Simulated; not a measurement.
Species: Ra3+. Configuration: [Xe] 4f14 5d9 6s2 6p5 7s1 (not the ground configuration). Calculated with a radial shooting solver on a logarithmic mesh with Libxc functionals: Dirac Kohn-Sham, PBE, spin-unpolarised, spherical densities, point nucleus; open shells are shared between the two j in proportion to 2j + 1.

Normalised radial functions P(r) = r R(r) (large component), r in bohr:

| r | 5d5/2 | 6p3/2 |
|---|---|---|
| 0.001991 | 0.0001 | 0.0036 |
| 0.00272 | 0.0002 | 0.0063 |
| 0.003716 | 0.0005 | 0.0109 |
| 0.005076 | 0.0011 | 0.0185 |
| 0.006935 | 0.0027 | 0.0307 |
| 0.009474 | 0.0063 | 0.0492 |
| 0.01294 | 0.0142 | 0.0754 |
| 0.01768 | 0.0309 | 0.1080 |
| 0.02416 | 0.0641 | 0.1402 |
| 0.033 | 0.1245 | 0.1549 |
| 0.04509 | 0.2204 | 0.1251 |
| 0.06159 | 0.3415 | 0.0285 |
| 0.08415 | 0.4334 | -0.1162 |
| 0.115 | 0.3853 | -0.2128 |
| 0.157 | 0.0950 | -0.1288 |
| 0.2146 | -0.3626 | 0.1330 |
| 0.2931 | -0.6333 | 0.3042 |
| 0.4004 | -0.3418 | 0.0963 |
| 0.5471 | 0.4209 | -0.3305 |
| 0.7474 | 1.0641 | -0.4252 |
| 1.021 | 1.1034 | 0.0540 |
| 1.395 | 0.6805 | 0.6646 |
| 1.906 | 0.2575 | 0.8455 |
| 2.603 | 0.0551 | 0.5610 |
| 3.557 | 0.0057 | 0.2091 |
| 4.859 | 0.0002 | 0.0398 |
| 6.638 | 0.0000 | 0.0032 |
| 9.068 | 0.0000 | 0.0001 |

5d5/2: eigenvalue -100.78 eV, 2 radial nodes at r = 0.168, 0.466 bohr, <r> = 0.993 bohr, 90 % of the charge inside 1.45 bohr. 6p3/2: eigenvalue -42.008 eV, 4 radial nodes at r = 0.0658, 0.185, 0.430, 0.995 bohr, <r> = 1.97 bohr, 90 % of the charge inside 2.81 bohr.

The calculation behind this took 0.4 s of wall time on one thread (processor not recorded).
